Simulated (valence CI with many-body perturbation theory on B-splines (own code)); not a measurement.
## Lr⁹⁰⁺: calculated level list

Level of theory: configuration interaction combined with many-body perturbation theory (CI+MBPT): three valence electrons over a frozen Dirac-Fock core [Ne], a basis of 11 s, 11 p, 10 d, 8 f, 5 g, 2 h functions for each j, with the one-electron correlation potential Σ1, the two-electron term Σ2, the three-electron term Σ3, Breit, model QED; selected CI, second order for the rest, scaled by the run's own slope (own B-spline code, finite nucleus).

No measured spectrum was set against this ion. As an estimate, large intervals hold to a few tenths of a per cent, small ones and those within an open d or f shell to about a per cent.

Levels 91 to 135 of 162, with energies above the lowest level, (3s^2 3p1/2) J=1/2. "Leading %" is the weight of the configuration and term that name the level; weights of strongly mixed levels are sums over their largest components and can fall short. In the jj column 3d3/2^4 stands for four electrons in 3d with j = 3/2. Lifetimes count E1, E2, E3, M1 and M2 decay at the calculated energies, and are blank where another channel may lead or the interval is too uncertain; long ones can be off by a factor of two.

| No. | Configuration | Term | J | E (eV) | Leading % | Lifetime | Second component | Leading jj |
| --- | --- | --- | --- | --- | --- | --- | --- | --- |
| 91 | 3p2 3d | 2F | 5/2 | 6629.9 | 29 | 6.97 fs | 28 % 3p2 3d 4D | 3p3/2^2 3d3/2 (99 %) |
| 92 | 3p2 3d | 2F | 7/2 | 6631.0 | 41 | 7.14 fs | 29 % 3p2 3d 2G | 3p3/2^2 3d3/2 (100 %) |
| 93 | 3p2 3d | 4P | 1/2 | 6631.8 | 52 | 6.80 fs | 22 % 3p2 3d 2P | 3p3/2^2 3d3/2 (100 %) |
| 94 | 3p2 3d | 2D | 3/2 | 6663.8 | 71 | 7.06 fs | 14 % 3p2 3d 4D | 3p3/2^2 3d3/2 (100 %) |
| 95 | 3p 3d2 | 4F° | 3/2 | 6937.7 | 29 | 7.49 fs | 28 % 3p 3d2 4D° | 3p3/2 3d3/2^2 (100 %) |
| 96 | 3p 3d2 | 2G° | 7/2 | 6948.0 | 35 | 7.87 fs | 28 % 3p 3d2 2F° | 3p3/2 3d3/2^2 (100 %) |
| 97 | 3p 3d2 | 4F° | 5/2 | 6948.2 | 32 | 7.69 fs | 20 % 3p 3d2 2F° | 3p3/2 3d3/2^2 (99 %) |
| 98 | 3p 3d2 | 4D° | 1/2 | 6949.9 | 70 | 7.47 fs | 26 % 3p 3d2 2P° | 3p3/2 3d3/2^2 (100 %) |
| 99 | 3p2 3d | 2F | 7/2 | 6973.7 | 50 | 9.61 fs | 40 % 3p2 3d 4D | 3p3/2^2 3d5/2 (100 %) |
| 100 | 3p2 3d | 4F | 9/2 | 6974.2 | 66 | 9.79 fs | 34 % 3p2 3d 2G | 3p3/2^2 3d5/2 (100 %) |
| 101 | 3p 3d2 | 2P° | 3/2 | 6991.1 | 39 | 7.55 fs | 18 % 3p 3d2 4P° | 3p3/2 3d3/2^2 (99 %) |
| 102 | 3p2 3d | 2P | 1/2 | 6993.9 | 64 | 9.28 fs | 22 % 3p2 3d 2S | 3p3/2^2 3d5/2 (100 %) |
| 103 | 3p2 3d | 2D | 5/2 | 7021.6 | 73 | 9.56 fs | 18 % 3p2 3d 4D | 3p3/2^2 3d5/2 (100 %) |
| 104 | 3p2 3d | 2P | 3/2 | 7033.9 | 46 | 9.20 fs | 24 % 3p2 3d 2D | 3p3/2^2 3d5/2 (100 %) |
| 105 | 3p2 3d | 2D | 5/2 | 7039.5 | 52 | 9.32 fs | 23 % 3p2 3d 4P | 3p3/2^2 3d5/2 (99 %) |
| 106 | 3s2 4s | 2S | 1/2 | 7124.8 | 99 | 2.66 fs |  | 3s^2 4s (99 %) |
| 107 | 3s2 4p | 2P° | 1/2 | 7254.1 | 99 | 8.95 fs |  | 3s^2 4p1/2 (99 %) |
| 108 | 3d3 | 2D | 3/2 | 7283.6 | 44 | 8.25 fs | 37 % 3d3 4F | 3d3/2^3 (100 %) |
| 109 | 3p 3d2 | 4G° | 9/2 | 7285.0 | 60 | 11.3 fs | 21 % 3p 3d2 2G° | 3p3/2 3d3/2 3d5/2 (100 %) |
| 110 | 3p 3d2 | 4F° | 7/2 | 7294.1 | 33 | 10.9 fs | 24 % 3p 3d2 4D° | 3p3/2 3d3/2 3d5/2 (100 %) |
| 111 | 3p 3d2 | 2H° | 11/2 | 7310.8 | 74 | 11.9 fs | 26 % 3p 3d2 4G° | 3p3/2 3d3/2 3d5/2 (100 %) |
| 112 | 3p 3d2 | 4P° | 5/2 | 7313.9 | 40 | 10.8 fs | 19 % 3p 3d2 4D° | 3p3/2 3d3/2 3d5/2 (100 %) |
| 113 | 3p 3d2 | 4D° | 3/2 | 7314.6 | 45 | 10.6 fs | 38 % 3p 3d2 2D° | 3p3/2 3d3/2 3d5/2 (100 %) |
| 114 | 3p 3d2 | 4D° | 5/2 | 7315.2 | 50 | 10.8 fs | 20 % 3p 3d2 2F° | 3p3/2 3d3/2 3d5/2 (100 %) |
| 115 | 3p 3d2 | 2S° | 1/2 | 7315.3 | 41 | 10.5 fs | 25 % 3p 3d2 4P° | 3p3/2 3d3/2 3d5/2 (100 %) |
| 116 | 3p 3d2 | 2G° | 7/2 | 7322.4 | 42 | 11.1 fs | 20 % 3p 3d2 4D° | 3p3/2 3d3/2 3d5/2 (100 %) |
| 117 | 3p 3d2 | 2G° | 7/2 | 7340.4 | 39 | 10.9 fs | 24 % 3p 3d2 4F° | 3p3/2 3d3/2 3d5/2 (99 %) |
| 118 | 3p 3d2 | 2D° | 5/2 | 7341.9 | 47 | 10.6 fs | 19 % 3p 3d2 4D° | 3p3/2 3d3/2 3d5/2 (99 %) |
| 119 | 3p 3d2 | 2G° | 9/2 | 7347.3 | 70 | 11.2 fs | 18 % 3p 3d2 2H° | 3p3/2 3d3/2 3d5/2 (100 %) |
| 120 | 3p 3d2 | 2P° | 3/2 | 7348.6 | 34 | 10.4 fs | 29 % 3p 3d2 4S° | 3p3/2 3d3/2 3d5/2 (100 %) |
| 121 | 3p 3d2 | 2D° | 3/2 | 7363.1 | 55 | 10.7 fs | 17 % 3p 3d2 4P° | 3p3/2 3d3/2 3d5/2 (100 %) |
| 122 | 3p 3d2 | 2F° | 5/2 | 7370.3 | 72 | 10.7 fs | 18 % 3p 3d2 2D° | 3p3/2 3d3/2 3d5/2 (100 %) |
| 123 | 3s 3p 4s | 4P° | 1/2 | 7375.0 | 84 | 3.06 fs | 15 % 3s 3p 4s 2P° | 3s 3p1/2 4s (99 %) |
| 124 | 3p 3d2 | 2P° | 1/2 | 7377.0 | 73 | 10.5 fs | 13 % 3p 3d2 4D° | 3p3/2 3d3/2 3d5/2 (99 %) |
| 125 | 3s 3p 4s | 4P° | 3/2 | 7397.4 | 57 | 2.81 fs | 43 % 3s 3p 4s 2P° | 3s 3p1/2 4s (100 %) |
| 126 | 3s 3p 4s | 2P° | 1/2 | 7417.6 | 95 | 3.20 fs | 5 % 3s 3p 4s 4P° | 3s 3p1/2 4s (100 %) |
| 127 | 3s 3p 4p | 4D | 1/2 | 7494.1 | 71 | 4.70 fs | 20 % 3s 3p 4p 2P | 3s 3p1/2 4p1/2 (100 %) |
| 128 | 3s 3p 4p | 4D | 3/2 | 7516.8 | 38 | 2.92 fs | 35 % 3s 3p 4p 2D | 3s 3p1/2 4p1/2 (100 %) |
| 129 | 3s 3p 4p | 4P | 1/2 | 7544.4 | 44 | 4.32 fs | 31 % 3s 3p 4p 2S | 3s 3p1/2 4p1/2 (100 %) |
| 130 | 3d3 | 4F | 5/2 | 7641.5 | 77 | 12.2 fs | 20 % 3d3 2D | 3d3/2^2 3d5/2 (100 %) |
| 131 | 3d3 | 4P | 3/2 | 7651.5 | 38 | 12.1 fs | 35 % 3d3 4F | 3d3/2^2 3d5/2 (100 %) |
| 132 | 3d3 | 2H | 9/2 | 7652.4 | 51 | 12.9 fs | 40 % 3d3 2G | 3d3/2^2 3d5/2 (100 %) |
| 133 | 3d3 | 2G | 7/2 | 7656.1 | 51 | 12.6 fs | 26 % 3d3 2F | 3d3/2^2 3d5/2 (100 %) |
| 134 | 3p 3d2 | 4G° | 11/2 | 7656.6 | 74 | 20.0 fs | 26 % 3p 3d2 2H° | 3p3/2 3d5/2^2 (100 %) |
| 135 | 3d3 | 4P | 1/2 | 7660.5 | 55 | 11.9 fs | 45 % 3d3 2P | 3d3/2^2 3d5/2 (100 %) |

Where two levels of one J and parity lie close, their mixing, g and order are uncertain.

The calculation behind this took 69 s on one thread of Arm Neoverse V1. The host was shared with other jobs.
